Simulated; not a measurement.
A set of 12 reactions (redistribution), with CCSD(T)/CBS values in kJ/mol:

```json
{"reaction": "`[NH2][Mo](=[O])(=[O])[OH]` + `C[AsH][SiH3]` → `[CH3][Mo](=[O])(=[O])[OH]` + `N[AsH][SiH3]`", "ΔE": "83.2"}
{"reaction": "`[F][Zr]([F])([Cl])[Cl]` + `BrC1=C[SiH2]1` → `[F][Zr]([Cl])([Cl])[Br]` + `FC1=C[SiH2]1`", "ΔE": "54.1"}
{"reaction": "`C[SiH2][NH][SnH3]` + `[CH3][SbH][SH]` → `C[SiH2][SbH][SH]` + `C[NH][SnH3]`", "ΔE": "97.6"}
{"reaction": "`CO[SiH2]BO` + `O[SiH](F)[S][GeH3]` → `CO[SiH2][S][GeH3]` + `OB[SiH](O)F`", "ΔE": "12.8"}
{"reaction": "`C[Te][AsH]O` + `C[SiH2][SiH](O)F` → `C[Te][SiH](O)F` + `C[SiH2][AsH]O`", "ΔE": "-23.1"}
{"reaction": "`N/C=C/[SiH2]Cl` + `F[Si](F)(Cl)O[SiH3]` → `F[Si](F)(Cl)O[SiH2]Cl` + `N/C=C/[SiH3]`", "ΔE": "-2.0"}
{"reaction": "`[SiH3][NH][GaH][SiH3]` + `CBS[SiH3]` → `[SiH3][S][GaH][SiH3]` + `CBN[SiH3]`", "ΔE": "-85.5"}
{"reaction": "`N[SiH]([SeH])Br` + `[F][Ti]([F])([Cl])[Cl]` → `N[SiH](Cl)Br` + `[F][Ti]([F])([Cl])[SeH]`", "ΔE": "11.5"}
{"reaction": "`FC[SiH2][SiH2]F` + `BCB` → `FC[SiH3]` + `BCB[SiH2]F`", "ΔE": "11.1"}
{"reaction": "`[CH3][SnH2][AlH2]` + `BOC=N` → `[CH3][SnH2][O]C=N` + `[BH2][AlH2]`", "ΔE": "160.0"}
{"reaction": "`[F][GeH]([F])[GeH3]` + `C[SiH](F)C#N` → `N#[C][GeH]([F])[F]` + `C[SiH](F)[GeH3]`", "ΔE": "59.1"}
{"reaction": "`C[O][Zn][Cl]` + `O[SiH2]N[SiH](O)Cl` → `C[O][ZnH]` + `O[SiH2]N[Si](O)(Cl)Cl`", "ΔE": "20.3"}
```

Program: an electronic-structure code. Geometries: PBE0-D4/def2-TZVP. ΔE: electronic, gas phase. CBS: MP2 limit from def2 TZ/QZ plus the TZ coupled-cluster correction, frozen cores. This one scheme is used for every species. Double bonds are as drawn, so ΔE can hold a change between cis and trans. DFT in def2-TZVPP. B3LYP here is the variant with VWN-RPA as its local correlation; programs differ in this. def2 core potentials past Kr. For As, Br, Ga, Ge, Mo, Sb, Se, Sn, Te, Ti, Zr outer-core shells are correlated without core-valence functions, which leaves a few kJ/mol of doubt a bond. Scalar relativity is left out up to krypton. Each species was taken in one conformer, which may not be the lowest.

Q: Give the mean, mean absolute and largest difference (level minus CCSD(T)/CBS, kJ/mol) for: r2SCAN-D4, B3LYP-D4, ωB97X-V, ωB97M-V, B2PLYP, PBE, PBE0, B3LYP, MP2/def2-TZVPP, SCS-MP2/def2-TZVPP, HF/def2-QZVPP, SCS-MP2/def2-QZVPP, HF/CBS(def2), MP2/CBS(def2). (Estimate.)

A: Computed: 
```json
{"level": "r2SCAN-D4", "mean": "-0.3", "mean absolute": "3.8", "largest": "-14.4"}
{"level": "B3LYP-D4", "mean": "-0.2", "mean absolute": "4.3", "largest": "-13.6"}
{"level": "ωB97X-V", "mean": "-0.6", "mean absolute": "2.4", "largest": "-8.0"}
{"level": "ωB97M-V", "mean": "-1.0", "mean absolute": "3.3", "largest": "-13.6"}
{"level": "B2PLYP", "mean": "0.9", "mean absolute": "2.7", "largest": "5.6"}
{"level": "PBE", "mean": "-0.5", "mean absolute": "5.6", "largest": "-23.2"}
{"level": "PBE0", "mean": "-0.5", "mean absolute": "5.1", "largest": "-17.3"}
{"level": "B3LYP", "mean": "1.4", "mean absolute": "4.1", "largest": "10.4"}
{"level": "MP2/def2-TZVPP", "mean": "0.3", "mean absolute": "4.4", "largest": "-10.8"}
{"level": "SCS-MP2/def2-TZVPP", "mean": "0.4", "mean absolute": "3.2", "largest": "5.8"}
{"level": "HF/def2-QZVPP", "mean": "1.6", "mean absolute": "7.3", "largest": "23.7"}
{"level": "SCS-MP2/def2-QZVPP", "mean": "1.1", "mean absolute": "2.3", "largest": "6.8"}
{"level": "HF/CBS(def2)", "mean": "1.7", "mean absolute": "7.4", "largest": "24.3"}
{"level": "MP2/CBS(def2)", "mean": "1.1", "mean absolute": "3.2", "largest": "6.4"}
```

The largest T1 diagnostic in the set is 0.025, for `[CH3][Mo](=[O])(=[O])[OH]` (customary mark 0.02).

CCSD(T)/CBS is a level of theory with its own doubt, and the functionals carry their triple-zeta basis error, so these figures describe this set and don't rank the functionals.

Wall times of runs on species here (5 to 13 atoms): PBE0-D4/def2-TZVPP single point (48 runs), 0.65 to 7 s each on 2 to 4 threads, plus one NVIDIA H100 GPU for 4 of the runs; B3LYP-D4/def2-TZVPP single point (48 runs), 1 to 10 s each on 2 to 4 threads, plus one NVIDIA H100 GPU for 4 of the runs; wB97X-V/def2-TZVPP single point (48 runs), 2 to 23 s each on 2 to 4 threads, plus one NVIDIA H100 GPU for 4 of the runs; MP2/def2-QZVPP single point (43 runs), 4 s to 2.5 min each on 2 to 4 threads, plus one NVIDIA H100 GPU for 4 of the runs; CCSD(T)/def2-QZVPP single point (3 runs), 34 s to 3.7 min each on 2 to 3 threads, plus one NVIDIA H100 GPU for 2 of the runs; PBE0-D4/def2-TZVP vibrational analysis (37 runs), 16 s to 4.6 min each on 2 to 4 threads, plus one NVIDIA H100 GPU for 2 of the runs. They ran on various AMD EPYC, Arm Neoverse and Intel Xeon processors (where recorded). Some hosts and some GPUs were shared with other jobs. The program was a development build.
